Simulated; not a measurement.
No+, 101 electrons, occupied as [Rn] 5f14 7s1 (the NIST ground configuration). All-electron calculation, non-relativistic Kohn-Sham, TPSS, spin-polarised, spherical densities, point nucleus; open shells are filled with parallel spins first (spin-orbit coupling, left out, can overturn this in heavy ions); meta-GGA in the generalised Kohn-Sham scheme; relativity is left out, which matters for an element this heavy. Program: a radial shooting solver on a logarithmic mesh with Libxc functionals.

Radial electron density D(r) = 4 pi r^2 rho(r):

```
   r/bohr * D(r) (the largest magnitude, 193, reaches the edge; | marks zero)
0.0006781 |*
0.0009413 | *
 0.001296 |   *
 0.001799 |     *
 0.002478 |         *
  0.00344 |               *
 0.004737 |                       *
 0.006576 |                              *
 0.009056 |                                    *
  0.01247 |                                     *
  0.01731 |                                  *
  0.02384 |                                     *
   0.0331 |                                               *
  0.04558 |                                                      *
  0.06327 |                                                 *
  0.08714 |                                                 *
    0.121 |                                                     *
   0.1666 |                                        *
   0.2294 |                                        *
   0.3185 |                                  *
   0.4386 |               *
   0.6088 |               *
   0.8384 |          *
    1.164 |    *
    1.603 |  *
    2.225 |*
    3.064 *
     4.22 *
    5.858 *
    8.067 *
     11.2 *
```

D(r) has 5 maxima, at r = 0.0112, 0.0456, 0.113, 0.259, 0.619 bohr, and minima at 0.0188, 0.0743, 0.194, 0.491 bohr, inside which lie 1.90, 11.41, 31.45, 62.02 electrons.

The run behind this took 0.29 s on one thread (processor not recorded).
